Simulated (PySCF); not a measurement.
Intended: HClFGaO, singlet, at a GFN2-xTB geometry (such geometries of metal compounds can be far from the true shape), PySCF with PBE0/6-31G, IEF-PCM(water).

Input for PySCF:
```python
from pyscf import gto, scf, dft, solvent

mol = gto.Mole()
mol.atom = '''
    Ga    0.041152   -0.206480    0.129117
    F    -1.258485   -1.400735    0.205209
    Cl   -0.164471    1.560601   -0.911953
    O     1.435077   -0.740755    1.024777
    H     1.366041   -1.596693    1.455493
'''
mol.basis = '6-31g'
mol.charge = 0
mol.spin = 0
mol.verbose = 4
mol.build()

mf = dft.RKS(mol)
mf.xc = 'pbe0'
mf = mf.PCM()
mf.with_solvent.method = 'IEF-PCM'
mf.with_solvent.eps = 1.78
mf.kernel()
```

Output, abridged:

```
PySCF version 2.14.0

[INPUT] verbose = 4
[INPUT] num. atoms = 5
[INPUT] num. electrons = 66
[INPUT] charge = 0
[INPUT] spin (= nelec alpha-beta = 2S) = 0
[INPUT] symmetry False subgroup None
[INPUT] Mole.unit = angstrom
[INPUT] Symbol           X                Y                Z      unit          X                Y                Z       unit  Magmom
[INPUT]  1 Ga     0.041152000000  -0.206480000000   0.129117000000 AA    0.077766009478  -0.390190650200   0.243995768025 Bohr   0.0
[INPUT]  2 F     -1.258485000000  -1.400735000000   0.205209000000 AA   -2.378191981873  -2.647005523093   0.387788808296 Bohr   0.0
[INPUT]  3 Cl    -0.164471000000   1.560601000000  -0.911953000000 AA   -0.310805145433   2.949108479722  -1.723341408475 Bohr   0.0
[INPUT]  4 O      1.435077000000  -0.740755000000   1.024777000000 AA    2.711902497662  -1.399824075402   1.936547868753 Bohr   0.0
[INPUT]  5 H      1.366041000000  -1.596693000000   1.455493000000 AA    2.581443364927  -3.017312475010   2.750483146222 Bohr   0.0

nuclear repulsion = 367.923891383417
number of shells = 30
number of NR pGTOs = 184
number of NR cGTOs = 60
basis = 6-31g
ecp = {}

******** <class 'pyscf.solvent._attach_solvent.PCMRKS'> ********
method = PCMRKS
initial guess = minao
damping factor = 0
level_shift factor = 0
DIIS = <class 'pyscf.scf.diis.CDIIS'>
diis_start_cycle = 1
diis_space = 8
diis_damp = 0
SCF conv_tol = 1e-09
SCF conv_tol_grad = None
SCF max_cycles = 50
direct_scf = True
direct_scf_tol = 1e-13
XC library pyscf.dft.libxc version 7.1.2
    S. Lehtola, C. Steigemann, M. J. T. Oliveira, and M. A. L. Marques,  SoftwareX 7, 1–5 (2018)
XC functionals = pbe0
    C. Adamo and V. Barone,  J. Chem. Phys. 110, 6158 (1999)
    M. Ernzerhof and G. E. Scuseria,  J. Chem. Phys. 110, 5029 (1999)
radial grids:
    Treutler-Ahlrichs [JCP 102, 346 (1995); DOI:10.1063/1.469408] (M4) radial grids

becke partition: Becke, JCP 88, 2547 (1988); DOI:10.1063/1.454033
pruning grids: <function nwchem_prune>
grids dens level: 3
symmetrized grids: False
atomic radii adjust function: <function treutler_atomic_radii_adjust>
small_rho_cutoff = 0
******** <class 'pyscf.solvent.pcm.PCM'> (In testing) ********

WARN: PCM is an experimental feature. It is still in testing.
Features and APIs may be changed in the future.

lebedev_order = 29 (302 grids per sphere)
eps = 1.78
frozen = False
Set gradient conv threshold to 3.16228e-05
Initial guess from minao.
tot grids = 77936
PCM E_diel = -0.000350242091730555
Solvent Energy = -0.000350242091730555
init E= -2559.6082920922
  HOMO = -0.394136765971084  LUMO = -0.104618671437118  gap/eV = 7.87819
PCM E_diel = -0.0112104970534113
Solvent Energy = -0.0112104970534113
cycle= 1 E= -2559.67293601998  delta_E= -0.0646  |g|= 0.943  |ddm|= 2.48
  HOMO = -0.195230387456375  LUMO = -0.0406925813601138  gap/eV = 4.20519
PCM E_diel = -0.00436095583750852
Solvent Energy = -0.00436095583750852
cycle= 2 E= -2559.34198575934  delta_E= 0.331  |g|= 1.64  |ddm|= 2.22
  HOMO = -0.3449601899394  LUMO = -0.0689257615224808  gap/eV = 7.51128
PCM E_diel = -0.0059938607755794
Solvent Energy = -0.0059938607755794
cycle= 3 E= -2559.84831086385  delta_E= -0.506  |g|= 0.113  |ddm|=  1.4
  HOMO = -0.344682976543541  LUMO = -0.0686980186516051  gap/eV = 7.50993
PCM E_diel = -0.0062632412796757
Solvent Energy = -0.0062632412796757
cycle= 4 E= -2559.85120887622  delta_E= -0.0029  |g|= 0.0618  |ddm|= 0.207
  HOMO = -0.350051556405345  LUMO = -0.0675282981059566  gap/eV = 7.68785
PCM E_diel = -0.00614660561573896
Solvent Energy = -0.00614660561573896
cycle= 5 E= -2559.85193916306  delta_E= -0.00073  |g|= 0.0203  |ddm|= 0.0597
  HOMO = -0.348359349822577  LUMO = -0.066947028768368  gap/eV = 7.65762
PCM E_diel = -0.00613007212931625
Solvent Energy = -0.00613007212931625
cycle= 6 E= -2559.85202216964  delta_E= -8.3e-05  |g|= 0.00288  |ddm|= 0.0209
  HOMO = -0.348687875505401  LUMO = -0.0668483210292714  gap/eV = 7.66924
PCM E_diel = -0.00613283413897294
Solvent Energy = -0.00613283413897294
cycle= 7 E= -2559.85202345894  delta_E= -1.29e-06  |g|= 0.00121  |ddm|= 0.00268
  HOMO = -0.348804259986133  LUMO = -0.0668583091511055  gap/eV = 7.67214
PCM E_diel = -0.0061332043970283
Solvent Energy = -0.0061332043970283
cycle= 8 E= -2559.85202364654  delta_E= -1.88e-07  |g|= 4.34e-05  |ddm|= 0.000778
  HOMO = -0.348806317784603  LUMO = -0.0668632023130606  gap/eV = 7.67206
PCM E_diel = -0.00613334211066463
Solvent Energy = -0.00613334211066463
cycle= 9 E= -2559.85202364735  delta_E= -8e-10  |g|= 1.11e-05  |ddm|= 0.000101
  HOMO = -0.348801378004861  LUMO = -0.0668613470573387  gap/eV = 7.67198
PCM E_diel = -0.0061333485049914
Solvent Energy = -0.0061333485049914
Extra cycle  E= -2559.85202364733  delta_E= 1.27e-11  |g|= 1.56e-05  |ddm|= 2.66e-05
converged SCF energy = -2559.85202364733
```

Problem. What went wrong, and how is it mended?

Solution. The optical dielectric constant of water was typed for the static one. The run ends without an error, but with the wrong result: -2559.85202 Eh against -2559.86413 Eh for the correct input (7.59 kcal/mol). Mend: 78.3553.
```diff
 mf.with_solvent.method = 'IEF-PCM'
-mf.with_solvent.eps = 1.78
+mf.with_solvent.eps = 78.3553
 mf.kernel()
```
